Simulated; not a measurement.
Reactions of `[F][Cd][F]`.

Calculated with an electronic-structure code (gas phase, PBE0-D4/def2-TZVP geometries, no zero-point term in ΔE). CBS: MP2 limit from def2 TZ/QZ plus the TZ coupled-cluster correction, frozen cores. This one scheme is used for every species, atoms too. DFT in def2-TZVPP. B3LYP here is the variant with VWN-RPA as its local correlation; programs differ in this. Open shells (•) are unrestricted, without spin–orbit coupling. Spin–orbit coupling would lower the free atoms: a little for F. def2 core potentials past Kr. For Br, Cd outer-core shells are correlated without core-valence functions, so the limit isn't a true one: a few kJ/mol of doubt a bond, and 10 to 20 or more in all where bonds break to atoms. Scalar relativity is left out up to krypton. One conformer a species, not always the lowest.

```tsv
reaction	B3LYP-D4 (kcal/mol)	CCSD(T)/CBS(def2) (kcal/mol)
`[F][Cd][F]` + `O[SiH3]` → `[F][Cd][O][SiH3]` + H–F	2.3	0.6
`[F][Cd][F]` + NH₃ → `[NH2][Cd][F]` + H–F	9.0	7.6
`[F][Cd][F]` + `ClC(Br)Br` → `[F][Cd][Cl]` + `FC(Br)Br`	-21.3	-20.0
`[F][Cd][F]` + CH₄ → `[CH3][Cd][F]` + H–F	8.7	7.1
`[F][Cd][F]` → Cd (atom) + 2 F•	152.9	161.4
`[F][Cd][F]` + HCl → `[F][Cd][Cl]` + H–F	-20.0	-22.2
`[F][Cd][F]` + H₂O → `[OH][Cd][F]` + H–F	6.6	5.8
`[F][Cd][F]` + CH₃SH → `C[S][Cd][F]` + H–F	-12.5	-14.2
`[F][Cd][F]` + `C=C(O)Br` → `[F][Cd][Br]` + `C=C(O)F`	-28.3	-27.6
`[F][Cd][F]` + HBr → `[F][Cd][Br]` + H–F	-25.9	-28.4
```

Largest T1 diagnostic: 0.018, for `[F][Cd][F]`.

Wall-clock times of runs on species here (2 to 7 atoms): PBE0-D4/def2-TZVPP single point (20 runs), 0.15 to 2.7 s each; B3LYP-D4/def2-TZVPP single point (20 runs), 0.25 to 3.9 s each; CCSD(T)/def2-TZVPP single point (20 runs), 0.25 to 98 s each; PBE0-D4/def2-TZVP vibrational analysis (20 runs), 0.8 to 89 s each. They ran on 2 to 4 threads of various AMD EPYC, Arm Neoverse and Intel Xeon processors (where recorded). Some hosts were shared, and the program was a development build.
